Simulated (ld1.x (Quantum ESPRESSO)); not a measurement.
## Co (Z = 27): PAW pseudisation with LDA (PZ), scalar-relativistic reference atom.

| Property | Result |
| --- | --- |
| Element | Co |
| Generator | ld1.x (Quantum ESPRESSO) 7.5 |
| Type | PAW |
| Functional | LDA (PZ) |
| Relativity | scalar-relativistic |
| Frozen core | [Ne] |
| Valence charge | 17 |
| Reference configuration | 3s2 3p6 3d7 4s2 4p0 |
| Partial waves | 3s (bound): rcut 1.45, rcutus 1.70 bohr; 4s (bound): rcut 1.45, rcutus 1.70 bohr; 3p (bound): rcut 1.30, rcutus 1.40 bohr; 4p (bound, empty): rcut 1.30, rcutus 1.40 bohr; 3d (bound): rcut 1.35, rcutus 1.55 bohr; 3d channel at 0.65 Ry: rcut 1.35, rcutus 1.55 bohr |
| Local potential | all-electron potential smoothed inside 1.65 bohr (lloc = -1) |
| Core correction | a·sin(br)/r model core, default radius (core density twice the valence density) |
| Augmentation charge | PSQ, inside the norm-conserving radii |

Task: Does the generator finish with these settings?

Result: Yes, a potential is produced and its reference levels are reproduced.

Task: Estimate the cutoffs (Ry, on a coarse ladder) from which the occupation-weighted sum of valence levels, in a spherical-Bessel basis at the reference potential, stays within 10 and 1 mRy of its value at 400 Ry.

Result: 60 Ry and 100 Ry.

Task: Does the potential have ghost states?

Result: No extra level below or beside the all-electron valence levels (s, p, d, f tested).

Task: Is the overlap operator S = 1 + Σ q|β⟩⟨β| positive definite (Bessel basis up to 400 Ry)?

Result: Yes: its lowest eigenvalue is 0.05 (s channel).

Its largest configuration-test error is -3.0 meV (3s2 3p6 3d7 4s0 4p0). Test run stopped at test 4 of 9 (negative rho), 1 before it not solved. Not counted: 3s2 3p6 3d6 4s0 4p0 (solver errors, printed error -2733 eV).

Cost: the calculation behind this took 1.3 s of wall time on one thread (processor not recorded).
